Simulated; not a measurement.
Ti17+, configuration [He] 2s2 2p1. Method: scalar-relativistic Kohn-Sham, BLYP, spin-polarised, spherical densities, point nucleus; open shells are filled with parallel spins first; computed with a radial shooting solver on a logarithmic mesh with Libxc functionals.

Normalised radial functions P(r) = r R(r), r in bohr:

r          1s up   2p up
0.00229   0.4602  0.0023
0.002775  0.5503  0.0032
0.003362  0.6565  0.0047
0.004074  0.7812  0.0067
0.004976  0.9330  0.0098
0.006029  1.1018  0.0140
0.007306  1.2948  0.0202
0.008852  1.5126  0.0289
0.01073   1.7545  0.0413
0.013     2.0175  0.0588
0.01575   2.2956  0.0833
0.01908   2.5791  0.1174
0.0233    2.8645  0.1666
0.02824   3.1084  0.2311
0.03421   3.2979  0.3171
0.04146   3.4049  0.4297
0.05023   3.4017  0.5732
0.06086   3.2664  0.7506
0.07375   2.9900  0.9610
0.08936   2.5835  1.1977
0.1091    2.0600  1.4552
0.1322    1.5208  1.6860
0.1602    1.0139  1.8639
0.1942    0.5978  1.9474
0.2352    0.3037  1.8998
0.285     0.1288  1.7061
0.3454    0.0440  1.3867
0.4185    0.0115  0.9996
0.5111    0.0020  0.6092
0.6193    0.0003  0.3170
0.7504    0.0000  0.1340
0.9093    0.0000  0.0442

1s up: eigenvalue -5765.6 eV, 0 radial nodes, <r> = 0.0692 bohr, 90 % of the charge inside 0.123 bohr. 2p up: eigenvalue -1175.5 eV, 0 radial nodes, <r> = 0.254 bohr, 90 % of the charge inside 0.409 bohr.

Time and hardware: the run behind this took 0.1 s on one thread (processor not recorded).
